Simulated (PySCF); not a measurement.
Compound: SnEt2(vinyl)2, C₈H₁₆Sn.
Bonds: Sn1–C2, Sn1–C9, Sn1–C16, Sn1–C21, C2–C3, C9–C10, C16–C17, C21–C22. Hydrogens: H4, H5 on C2; H6, H7, H8 on C3; H11, H12 on C9; H13, H14, H15 on C10; H18 on C16; H19, H20 on C17; H23 on C21; H24, H25 on C22.

The closed-shell ground state was solved at several levels (PySCF, density fitting, gas phase). Isolated species at its PBE0-D3(BJ)/def2-SVP geometry (one conformer only). Atoms past krypton carry effective core potentials; spin–orbit coupling is left out.

| level | basis functions | HOMO (eV) | LUMO (eV) | gap (eV) | dipole (D) |
| --- | --- | --- | --- | --- | --- |
| PBE0/def2-SVPD | 320 | -6.96 | -0.26 | 6.70 | 0.29 |
| B3LYP/pcSseg-1 (def2-TZVP on Sn) | 266 | -6.74 | -0.36 | 6.38 | 0.30 |

(1) Estimate the row for PBE0/pcSseg-1 (def2-TZVP on Sn), a basis of 266 functions; the other rows only guide the guess.

(2) Over all these levels, which gives the widest orbital gap and which the narrowest?

(3) How far do the dipole and the HOMO energy spread over the levels?

## Answers

(1) HOMO -6.95 eV, LUMO -0.16 eV, gap 6.79 eV, dipole 0.27 D.

(2) PBE0/pcSseg-1 (def2-TZVP on Sn) (global hybrid, 25 % exact exchange) has the widest, 6.79 eV, and B3LYP/pcSseg-1 (def2-TZVP on Sn) (global hybrid, 20 % exact exchange) the narrowest, 6.38 eV. The two share the basis. From the narrowest to the widest the HOMO moves by -0.21 eV and the LUMO by +0.20 eV.

(3) The dipole runs from 0.27 to 0.30 D (mean 0.28 D) and the HOMO from -6.96 to -6.74 eV.

Wall time of the runs with 25 atoms in the input: B3LYP/pcSseg-1 Sn:def2-TZVP NMR shielding, 1.9 min; PBE0/pcSseg-1 Sn:def2-TZVP NMR shielding, 3 min; TDDFT PBE0/def2-SVPD, 4 min. They ran on one thread of AMD EPYC. Each time covers all that its run computed. The hosts were shared with other jobs.
